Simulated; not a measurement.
A set of 12 reactions (group exchange), with CCSD(T)/CBS values in kJ/mol:

| reaction | ΔE |
| --- | --- |
| `ClC[SiH2]B(Cl)Cl` + GeH₄ → `ClB(Cl)[SiH2][GeH3]` + `CCl` | -32.0 |
| `C=CCBr` + `N=CO` → `N=C(O)CBr` + `C=C` | -3.4 |
| `F[SiH](Cl)[SiH2]Cl` + CH₄ → `C[SiH2][SiH](F)Cl` + HCl | 93.6 |
| `O=C(O)[CH2][GaH2]` + `C#[C][GeH2][C]#C` → `C#[C][GeH2][GaH2]` + `C#CCC(=O)O` | 16.7 |
| `CCCC(=O)CCC` + `C=C([SiH3])[SiH3]` → `CC=C([SiH3])[SiH3]` + `CCCC(=O)CC` | -7.9 |
| `C[SiH](N)CO` + CH₄ → `C[SiH](C)CO` + NH₃ | 64.1 |
| `C[SiH2]C(=O)[SiH3]` + `[GeH3][SiH2][GeH2][GeH3]` → `[SiH3][GeH2][SiH2][GeH2][GeH3]` + `C[SiH2]C=O` | -46.5 |
| `C=C[SiH](C)F` + `C=C(F)B[SiH3]` → `C[SiH](F)B[SiH3]` + `C=CC(=C)F` | 55.9 |
| `C[B](Br)[SnH3]` + `FCCCS` → `CB(Br)CF` + `SC[CH2][SnH3]` | -9.8 |
| `CSS[SiH2]O` + SiH₄ → `CSS[SiH2][SiH3]` + H₂O | 94.8 |
| `C[SiH](N)CO` + `C=O` → `N[SiH](C=O)CO` + CH₄ | 14.8 |
| `CCCC(=O)CCC` + `CCCC(C)(C)C` → `CCCCCC(C)(C)C` + `CCCC(C)=O` | 5.4 |

Calculated with an electronic-structure code (gas phase, PBE0-D4/def2-TZVP geometries, no zero-point term in ΔE). CCSD(T)/CBS is the MP2 limit (def2-TZVPP, def2-QZVPP) plus CCSD(T) − MP2 in def2-TZVPP, frozen cores. This one scheme is used for every species. Functionals use def2-TZVPP. B3LYP here is the variant with VWN-RPA as its local correlation; programs differ in this. Elements past krypton have def2 core potentials. For Br, Ga, Ge, Sn outer-core shells are correlated without core-valence functions, which leaves a few kJ/mol of doubt a bond. Scalar relativity is left out up to krypton. Each species was taken in one conformer, which may not be the lowest. Close contacts that the SMILES don't draw, and that count in the energies: Ga···O 2.50 Å in `O=C(O)[CH2][GaH2]`.

(1) Give the mean, mean absolute and largest difference (level minus CCSD(T)/CBS, kJ/mol) for: r2SCAN-D4, PBE0-D4, ωB97X-V, ωB97M-V, PBE, PBE0, B3LYP, SCS-MP2/def2-TZVPP, CCSD/def2-TZVPP, CCSD(T)/def2-TZVPP, HF/def2-QZVPP, MP2/def2-QZVPP, SCS-MP2/def2-QZVPP, MP2/CBS(def2). (Best estimate.)

The largest T1 diagnostic in the set is 0.015, for `C=O` (customary mark 0.02).

CCSD(T)/CBS is a level of theory with its own doubt, and the functionals carry their triple-zeta basis error, so these figures describe this set and don't rank the functionals.

Answers

(1) Computed: 
```tsv
level	mean	mean absolute	largest
r2SCAN-D4	-1.2	3.7	-9.1
PBE0-D4	-4.3	5.3	-18.1
ωB97X-V	-0.2	2.1	-6.9
ωB97M-V	1.1	3.1	9.2
PBE	-4.2	6.9	-20.9
PBE0	-3.5	5.1	-19.3
B3LYP	0.2	6.3	-18.0
SCS-MP2/def2-TZVPP	3.2	3.7	14.0
CCSD/def2-TZVPP	0.6	1.5	6.5
CCSD(T)/def2-TZVPP	0.6	1.4	4.2
HF/def2-QZVPP	4.8	8.1	27.9
MP2/def2-QZVPP	2.0	3.2	7.6
SCS-MP2/def2-QZVPP	3.0	3.6	12.1
MP2/CBS(def2)	1.7	2.9	5.6
```

Wall times of runs on species here (2 to 29 atoms): PBE0-D4/def2-TZVPP single point (44 runs), 0.2 to 13 s each on 2 to 5 threads, plus one NVIDIA H100 GPU for 9 of the runs; wB97X-V/def2-TZVPP single point (44 runs), 0.5 to 15 s each on 2 to 5 threads, plus one NVIDIA H100 GPU for 9 of the runs; MP2/def2-QZVPP single point (34 runs), 4.2 to 47 s each on 2 to 5 threads, plus one NVIDIA H100 GPU for 9 of the runs; PBE0-D4/def2-TZVP vibrational analysis (27 runs), 0.8 s to 5.2 min each on 2 to 4 threads, plus one NVIDIA H100 GPU for one of the runs. They ran on various AMD EPYC, Arm Neoverse and Intel Xeon processors (where recorded). Some hosts and some GPUs were shared, so the times are rough. The program was a development build.
